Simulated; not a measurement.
Reaction (ligand exchange at the Sn–C bond): `B[CH2][SnH2][Cl]` + `FCS` → `FC[S][SnH2][Cl]` + `BC`

Isolated molecules relaxed with PBE0-D4/def2-TZVP; ΔE leaves out vibrations. CBS: MP2 limit from def2 TZ/QZ plus the TZ coupled-cluster correction, frozen cores. This one scheme is used for every species. Functionals use def2-TZVPP. Elements past krypton have def2 core potentials. For Sn outer-core shells are correlated without core-valence functions, which leaves a few kJ/mol of doubt a bond. Each species was taken in one conformer, which may not be the lowest.

`B[CH2][SnH2][Cl]`:

Cartesian coordinates in Å:
```
B -1.081 -0.401 1.077
C 0.426 -0.321 0.904
Sn 0.433 0.594 -1.077
Cl 0.990 -1.140 -2.534
H -1.694 -1.328 0.630
H -1.685 0.512 1.567
H 0.981 -1.241 0.717
H 0.990 0.382 1.518
H 1.694 1.733 -1.172
H -1.054 1.210 -1.629
```

`FCS`:

Cartesian coordinates in Å:
```
F -1.083 0.758 -0.768
C -0.428 -0.202 -0.034
S 0.927 0.456 0.930
H -0.075 -0.972 -0.721
H -1.132 -0.631 0.682
H 1.791 0.592 -0.089
```

`FC[S][SnH2][Cl]`:

```xyz
9

F     0.500    1.344   -1.551
C    -0.130    1.571   -0.352
S    -1.447    0.381   -0.031
Sn   -0.109   -1.581    0.258
Cl    1.517   -0.995    1.829
H    -0.610    2.551   -0.388
H     0.620    1.541    0.440
H     0.751   -2.020   -1.137
H    -1.091   -2.792    0.932
```

`BC`:

```xyz
7

B    -0.273    0.832   -0.073
C     0.215   -0.636   -0.023
H     0.501    1.743    0.018
H    -1.442    1.090   -0.137
H     1.244   -0.795   -0.352
H     0.207   -0.871    1.057
H    -0.451   -1.364   -0.489
```

```csv
level,ΔE (kJ/mol)
ωB97X-V,-50.1
B2PLYP,-47.5
PBE0,-47.3
HF/def2-TZVPP,-57.5
SCS-MP2/def2-TZVPP,-42.7
HF/def2-QZVPP,-57.2
SCS-MP2/def2-QZVPP,-45.2
CCSD/CBS(def2),-46.0
```

What does CCSD(T)/CBS give? (Estimate.)

The program gave: -44.7 kJ/mol. The listed levels differ from it by -5.4, -2.8, -2.6, -12.8, 2.0, -12.5, -0.5, -1.3 kJ/mol.

Largest T1 diagnostic among the species: 0.012.

In def2-TZVPP, CCSD(T) changes the Hartree–Fock value by +17.2 kJ/mol (the triples alone add +1.2 kJ/mol) and MP2 changes it by +16.3 kJ/mol.

CCSD(T)/CBS has its own doubt, a few kJ/mol and more with outer-core shells, so smaller differences from it don't rank the levels.

Wall-clock times of runs on species here (6 to 10 atoms): PBE0-D4/def2-TZVPP single point (4 runs), 1.3 to 7 s each on 2 to 4 threads; wB97X-V/def2-TZVPP single point (4 runs), 3.7 to 16 s each on 2 to 4 threads; CCSD(T)/def2-QZVPP single point, 6.5 s on one NVIDIA H100 GPU, with 2 threads; PBE0-D4/def2-TZVP relaxation (4 runs), 12 to 91 s each on 2 to 4 threads; PBE0-D4/def2-TZVP vibrational analysis (2 runs), 38 s each on 2 threads; CCSD(T)/def2-TZVPP single point (4 runs), 7 s to 8 min each on 2 to 4 threads. They ran on Arm Neoverse N1 or Arm Neoverse V1 (where recorded). Some hosts and some GPUs were shared with other jobs. The program was a development build.
